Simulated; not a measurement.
A set of 12 reactions (redistribution), with CCSD(T)/CBS values in kJ/mol:

```tsv
reaction	ΔE
`CC(C)[Si]Cl` + `[NH2][Mg][OH]` → `N[Si]Cl` + `C[CH](C)[Mg][OH]`	-36.5
`C[S][K]` + `[CH3][Ge]([NH2])([F])[F]` → `[NH2][K]` + `C[S][Ge]([CH3])([F])[F]`	97.2
`[CH3][AlH][O][SiH2][GaH2]` + `[SiH3][GeH3]` → `[GaH2][GeH3]` + `[CH3][AlH][O][SiH2][SiH3]`	-9.4
`[F][Al]([Cl])[GeH3]` + `CN([SiH3])[SiH2]Cl` → `[F][AlH][GeH3]` + `CN([SiH2]Cl)[SiH2]Cl`	61.7
`COB(O)F` + `COB(S)Br` → `COB(O)Br` + `COB(F)S`	4.9
`COB(O)F` + `[OH][In]([Cl])[Cl]` → `COB(O)O` + `[F][In]([Cl])[Cl]`	-4.9
`[PH2][SnH2][SH]` + `F[SiH2][SeH]` → `[SH][SnH2][SeH]` + `F[SiH2]P`	6.1
`O=CB[SiH3]` + `[CH3][Ge]([NH2])([OH])[F]` → `O=CB[SiH2]F` + `[CH3][GeH]([NH2])[OH]`	-36.5
`COB(O)F` + `B/C=C/[SiH3]` → `BB(F)OC` + `O/C=C/[SiH3]`	221.3
`O=CB[SiH3]` + `C[O][Al]([OH])[F]` → `[OH][Al]([F])[O][SiH3]` + `CBC=O`	-233.4
`[SH][Ga]([SH])[SH]` + `C[O][Al]([CH3])[OH]` → `C[O][Ga]([SH])[SH]` + `[CH3][Al]([OH])[SH]`	51.5
`[OH][Ga]([Cl])[O][SiH3]` + `O[Si](O)(F)Cl` → `[OH][Ga]([Cl])[Cl]` + `O[Si](O)(F)O[SiH3]`	-77.4
```

Computed with an electronic-structure code on PBE0-D4/def2-TZVP structures; ΔE is electronic, products minus reactants. CCSD(T)/CBS adds triple-zeta CCSD(T) − MP2 to the extrapolated MP2 energy (def2 sets, frozen cores). This one scheme is used for every species. Double bonds are as drawn, so ΔE can hold a change between cis and trans. DFT in def2-TZVPP. B3LYP here is the variant with VWN-RPA as its local correlation; programs differ in this. def2 core potentials past Kr. For Br, Ga, Ge, In, K, Mg, Se, Sn outer-core shells are correlated without core-valence functions, which leaves a few kJ/mol of doubt a bond. Scalar relativity is left out up to krypton. Each species was taken in one conformer, which may not be the lowest. Close contacts that the SMILES don't draw, and that count in the energies: B···O 1.95 Å in `O=CB[SiH2]F`.

**Question.** Give the mean, mean absolute and largest difference (level minus CCSD(T)/CBS, kJ/mol) for: PBE-D4, r2SCAN-D4, B3LYP-D4, ωB97X-V, ωB97M-V, B2PLYP, PBE, r2SCAN, B3LYP, MP2/def2-TZVPP, CCSD/def2-TZVPP, CCSD(T)/def2-TZVPP, HF/def2-QZVPP, HF/CBS(def2). (Best estimate.)

**Answer.** The calculation gave: 
```csv
level,mean,mean absolute,largest
PBE-D4,-0.3,8.0,35.2
r2SCAN-D4,-0.3,3.4,12.5
B3LYP-D4,-0.6,3.1,7.2
ωB97X-V,-0.9,3.7,-14.2
ωB97M-V,-0.9,2.1,-4.8
B2PLYP,-0.1,1.9,-5.7
PBE,-0.4,8.2,34.5
r2SCAN,-0.3,3.4,12.4
B3LYP,-0.8,4.3,-10.9
MP2/def2-TZVPP,1.2,3.0,-8.4
CCSD/def2-TZVPP,1.0,2.3,10.4
CCSD(T)/def2-TZVPP,1.2,2.0,5.6
HF/def2-QZVPP,-0.6,11.2,-32.4
HF/CBS(def2),-0.7,11.2,-32.7
```

The largest T1 diagnostic in the set is 0.021, for `O=CB[SiH3]` (customary mark 0.02).

CCSD(T)/CBS is a level of theory with its own doubt, and the functionals carry their triple-zeta basis error, so these figures describe this set and don't rank the functionals.

Wall times of runs on species here (4 to 14 atoms): PBE-D4/def2-TZVPP single point (45 runs), 0.6 to 5.5 s each on 2 to 4 threads, plus one NVIDIA H100 GPU for 3 of the runs; wB97X-V/def2-TZVPP single point (45 runs), 1.7 to 22 s each on 2 to 4 threads, plus one NVIDIA H100 GPU for 3 of the runs; MP2/def2-QZVPP single point (40 runs), 2.5 to 47 s each on 2 to 4 threads, plus one NVIDIA H100 GPU for 5 of the runs; PBE0-D4/def2-TZVP vibrational analysis (38 runs), 16 s to 5.1 min each on 2 to 4 threads, plus one NVIDIA H100 GPU for 3 of the runs. They ran on various AMD EPYC, Arm Neoverse and Intel Xeon processors (where recorded). Some hosts and some GPUs were shared, so the times are rough. The program was a development build.
